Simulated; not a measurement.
Task: Fm92+, 8 electrons, occupied as [He] 2s2 2p4 (the NIST ground configuration). Calculated with a radial shooting solver on a logarithmic mesh with Libxc functionals: non-relativistic Kohn-Sham, LDA (Slater exchange, Perdew-Wang correlation), spin-unpolarised, spherical densities, point nucleus; relativity is left out, which matters for an element this heavy. Some entries of the table are withheld. Estimate them.

orbital  occ.  eigenvalue (hartree)  <r> (bohr)
1s          2                   (1)         (2)
2s          2                   (3)         (4)
2p          4                   (5)         (6)

Result: 
(1) 1s eigenvalue (hartree): -4779.607
(2) 1s <r> (bohr): 0.01510
(3) 2s eigenvalue (hartree): -1129.927
(4) 2s <r> (bohr): 0.06171
(5) 2p eigenvalue (hartree): -1115.430
(6) 2p <r> (bohr): 0.05183

The calculation behind this needed 0.03 s of wall time on one thread (processor not recorded).
